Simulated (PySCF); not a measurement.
An unknown gives this computed stick spectrum. Computed, not measured: TDDFT PBE0/def2-SVPD, vertical, gas phase, core orbitals frozen in the response (PySCF 2.14.0, density-fitted response routines). Geometries: PBE0-D3(BJ)/def2-SVP, one conformer each. The highest level found (7.81 eV, f 0.029 so far) is left out, since the window may have cut off a degenerate partner.

```csv
state,λ (nm),f
S1,196.1,0.052
S2,193.1,0.051
S3,182.5,0.029
S4,166.4,0.163
S5,163.4,0.0041
S6,161.0,0.014
S7,160.9,0.029
S8,160.4,0.030
S9,159.3,0.019
```

Question: Which candidate is it?
A. `N#Cc1ccc(Cl)cc1`
B. `[Si]([Si](Cl)(Cl)C)(C)(C)C`
C. `CCC1=CC=CC=C1C`

Answer: B. Its S1, at 6.32 eV, is the highest among the candidates; the nearest of the others has S1 at 5.31 eV. S1 is HOMO→LUMO (96%). Löwdin shares by element: HOMO silicon 43%, chlorine 27% (atoms not listed hold the other 30%); LUMO silicon 36%, chlorine 30% (atoms not listed hold the other 34%). At the same level the other candidates give, for their lowest levels:
- `CCc1ccccc1C`: 234 nm (f 0.002); 209 nm (f 0.032); 189 nm (f 0.066); 184 nm (f 0.418); 183 nm (f 0.396); T1 3.98 eV; HOMO -6.79, LUMO -0.14 eV
- `N#Cc1ccc(Cl)cc1`: 246 nm (f 0.000); 234 nm (f 0.383); 197 nm (f 0.254); 196 nm (f 0.000); 194 nm (f 0.000); T1 3.56 eV; HOMO -7.74, LUMO -1.95 eV

Orbitals of the list HOMO-3 to LUMO+2 that lie within 0.01 eV of each other are written together with a slash and their weights summed (≥ marks a lower bound); for degenerate orbitals outside that list single weights are arbitrary.

The values belong to the conformer `[CH3:1][Si:2]([CH3:3])([CH3:4])[Si:5]([CH3:6])([Cl:7])[Cl:8]`: C1–Si2–Si5–C6 60°.
Triplets come from the Tamm–Dancoff approximation.

Run times: 3 timed runs behind this (TDDFT PBE0/def2-SVPD; inputs of 13 to 21 atoms) needed 2.4 to 4 min of wall time each, on one thread (processor not recorded).
